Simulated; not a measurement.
Reaction (ligand exchange at a Ge–C bond): `C[CH2][GeH2][CH3]` + `BO` → `B[O][GeH2][CH3]` + `CC`

Isolated molecules relaxed with PBE0-D4/def2-TZVP; ΔE leaves out vibrations. CCSD(T)/CBS adds triple-zeta CCSD(T) − MP2 to the extrapolated MP2 energy (def2 sets, frozen cores). This one scheme is used for every species. DFT in def2-TZVPP. For Ge outer-core shells are correlated without core-valence functions, which leaves a few kJ/mol of doubt a bond. Scalar relativity is left out up to krypton. Each species was taken in one conformer, which may not be the lowest.

| species | PBE0-D4 energy (Eh) |
| --- | --- |
| `C[CH2][GeH2][CH3]` | -2196.98183 |
| `BO` | -101.82921 |
| `B[O][GeH2][CH3]` | -2219.07425 |
| `CC` | -79.75426 |

**Question.** Work out ΔE.

**Answer.** ΔE = (-2219.07425) + (-79.75426) − (-2196.98183) − (-101.82921) = -0.01747 Eh = -45.9 kJ/mol. CCSD(T)/CBS gives -47.9 kJ/mol.

Largest T1 diagnostic among the species: 0.014.

In def2-TZVPP, CCSD(T) changes the Hartree–Fock value by +19.5 kJ/mol (the triples alone add +1.4 kJ/mol) and MP2 changes it by +20.9 kJ/mol. The D4 term adds +3.0 kJ/mol with B3LYP and +1.8 kJ/mol with PBE0; it sums over pairs of atoms, weighted by their polarisabilities, and B3LYP, whose exchange is more repulsive, gets the larger term.

B3LYP here is the variant with VWN-RPA as its local correlation; programs differ in this.

Wall times of runs on species here (5 to 14 atoms): PBE0-D4/def2-TZVPP single point (4 runs), 0.65 to 3.1 s each; PBE0-D4/def2-TZVP relaxation (4 runs), 2.7 to 46 s each; PBE0-D4/def2-TZVP vibrational analysis (3 runs), 13 s to 2.5 min each; CCSD(T)/def2-TZVPP single point (4 runs), 2.5 s to 2.9 min each. They ran on 2 to 4 threads of Arm Neoverse V1 (where recorded). Some hosts were shared, and the program was a development build.
